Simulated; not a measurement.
Input (PBE/def2-TZVP):

Input:
```yaml
crystal:
  periodic: [false, false, false]
  atoms:
    - {symbol: Pb, position_ang: [-0.00000000, -0.00000000, -0.40746333]}
    - {symbol: Cl, position_ang: [0.00000000, 0.00000000, 1.96541136]}
basis:
  gaussian:
    orbitals: def2-TZVP
hamiltonian:
  xc: {name: PBE}
total_charge: 1
relax: {f_tol: 0.003, max_steps: 100}
```

Output:

```
Functional definition: PBE
integrals: 0.02 GiB planned
638 factors; their error is unknown
mean field: 0.18 GiB planned
mean field evaluation 1: about -17752.5967 eV, gradient 5.8e1 eV
mean field evaluation 2: about -17610.1713 eV, gradient 1.7e2 eV
mean field evaluation 4: about -17760.5443 eV, gradient 1.8e1 eV
mean field evaluation 8: about -17761.4769 eV, gradient 2.7e-1 eV
mean field evaluation 16: about -17761.4776 eV, gradient 5.9e-5 eV
mean field -17761.47760055 eV, -652.7222626583 hartree, gradient 5.9e-5 eV, S^2 0.000000; 0 other end points of the search recorded, 0 dependent functions left out
the calculation of the forces begins
reference -17761.47763400 eV, -652.7222638877 hartree; 19, 19 occupied and 68, 68 virtual orbitals, 638 factors
relax step   1: F+E_penalty+E_count = -17761.47760055 eV  Δ(F+E_penalty+E_count) = +0.000e0 eV  max|allowed force component| = 1.029e-2 eV/Å  Δτ_max = 0.0000 Å  (27 SCF iters, accepted)
these checks for a lower state are left out or cut short: starts, cluster_reference, orbital_swaps, neighbouring_geometries, increment
integrals: 0.02 GiB planned
638 factors; their error is unknown
mean field: 0.18 GiB planned
mean field -17761.47760321 eV, -652.7222627559 hartree, gradient 2.7e-5 eV, S^2 0.000000; 0 other end points of the search recorded, 0 dependent functions left out
the calculation of the forces begins
reference -17761.47763667 eV, -652.7222639857 hartree; 19, 19 occupied and 68, 68 virtual orbitals, 638 factors
relax step   2: F+E_penalty+E_count = -17761.47760321 eV  Δ(F+E_penalty+E_count) = -2.656e-6 eV  max|allowed force component| = 5.021e-3 eV/Å  Δτ_max = 0.0005 Å  (20 SCF iters, accepted)
these checks for a lower state are left out or cut short: starts, cluster_reference, orbital_swaps, neighbouring_geometries, increment
integrals: 0.02 GiB planned
638 factors; their error is unknown
mean field: 0.18 GiB planned
mean field -17761.47760404 eV, -652.7222627865 hartree, gradient 1.3e-5 eV, S^2 0.000000; 0 other end points of the search recorded, 0 dependent functions left out
the calculation of the forces begins
reference -17761.47763750 eV, -652.7222640161 hartree; 19, 19 occupied and 68, 68 virtual orbitals, 638 factors
relax step   3: F+E_penalty+E_count = -17761.47760404 eV  Δ(F+E_penalty+E_count) = -8.322e-7 eV  max|allowed force component| = 4.605e-6 eV/Å  Δτ_max = 0.0002 Å  (19 SCF iters, accepted)
integrals: 0.02 GiB planned
638 factors; their error is unknown
mean field: 0.18 GiB planned
mean field evaluation 32: about -17760.5432 eV, gradient 1.8e1 eV
mean field -17761.47760404 eV, -652.7222627865 hartree, gradient 1.5e-5 eV, S^2 0.000000; 1 other end points of the search recorded, 0 dependent functions left out
the calculation of the forces begins
reference -17761.47763750 eV, -652.7222640161 hartree; 19, 19 occupied and 68, 68 virtual orbitals, 638 factors
Total energy: -17761.47763750 eV, -652.7222640161 hartree
Atom 0 at     0.000000     0.000000    -0.407802 Å, force    -0.000000    -0.000000    -0.000005 eV/Å
Atom 1 at    -0.000000    -0.000000     1.965750 Å, force    -0.000000     0.000000     0.000005 eV/Å
Dipole moment:    -0.000000    -0.000000    -0.555064 e Å
```
